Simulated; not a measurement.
Reactions of C₂H₇FInN, SMILES `C[N](C)[InH][F]`.

Isolated molecules relaxed with PBE0-D4/def2-TZVP; ΔE leaves out vibrations. CCSD(T)/CBS adds triple-zeta CCSD(T) − MP2 to the extrapolated MP2 energy (def2 sets, frozen cores). This one scheme is used for every species, atoms too. For atomizations the MP2-based limit and the directly extrapolated one differ by several kJ/mol either way, and by 10 to 25 for some Ge, Se and Sn compounds, so smaller differences from it don't rank the levels. DFT in def2-TZVPP. Open shells (•) are unrestricted, without spin–orbit coupling. Spin–orbit coupling would lower the free atoms: a little for C, F; strongly for In. def2 core potentials past Kr. Bonds to In, Li, Sb are less sure, by a few kJ/mol each and by 10 to 20 or more in all where they break to atoms, as the def2 sets lack core-valence functions. One conformer a species, not always the lowest.

```
                                                                         reaction  CCSD/CBS(def2) (eV)  ωB97X-V (eV)  CCSD(T)/CBS(def2) (eV)
                  `C[N](C)[InH][F]` + `[Li][SH]` → `C[N](C)[InH][SH]` + `[Li][F]`                -0.69         -0.67                   -0.70
                          `C[N](C)[InH][F]` → `[CH2]` (triplet) + `C[NH][InH][F]`                 4.11          4.34                    4.24
        `C[N](C)[InH][F]` + `[CH3][SbH][SH]` → `C[S][SbH][CH3]` + `C[NH][InH][F]`                -0.15         -0.14                   -0.16
                                   `C[N](C)[InH][F]` + H₂ → `C[N](C)[InH2]` + H–F                 0.50          0.56                    0.53
                                  `C[N](C)[InH][F]` → 2 C• + F• + 7 H• + In• + N•                42.01         42.72                   42.67
                                       `C[N](C)[InH][F]` → `[F][InH]`• + `C[N]C`•                 2.81          2.73                    2.94
`C[N](C)[InH][F]` + `CC(C)[O][AlH][Cl]` → `CC(C)[O][InH][F]` + `C[N](C)[AlH][Cl]`                 0.36          0.33                    0.33
                                     `C[N](C)[InH][F]` + H₂ → `[F][InH2]` + `CNC`                -0.06         -0.14                    0.03
                             `C[N](C)[InH][F]` + CH₃NH₂ → `C[NH][InH][F]` + `CNC`                -0.01         -0.03                    0.01
                               `C[N](C)[InH][F]` + H₂O → `C[N](C)[InH][OH]` + H–F                 0.40          0.46                    0.38
```

Largest T1 diagnostic: 0.021, for `[F][InH]`•.

Wall-clock times of runs on species here (2 to 14 atoms): PBE0-D4/def2-TZVPP single point (21 runs), 0.05 to 12 s each on 2 to 4 threads, plus one NVIDIA H100 GPU for 3 of the runs; wB97X-V/def2-TZVPP single point (21 runs), 0.15 to 23 s each on 2 to 4 threads, plus one NVIDIA H100 GPU for 3 of the runs; PBE0-D4/def2-TZVP relaxation (21 runs), 0.15 to 91 s each on 2 to 4 threads, plus one NVIDIA H100 GPU for 4 of the runs; PBE0-D4/def2-TZVP vibrational analysis (18 runs), 0.15 s to 2.5 min each on 2 to 4 threads, plus one NVIDIA H100 GPU for 2 of the runs. They ran on various AMD EPYC, Arm Neoverse and Intel Xeon processors (where recorded). Some hosts and some GPUs were shared, so the times are rough. The program was a development build.
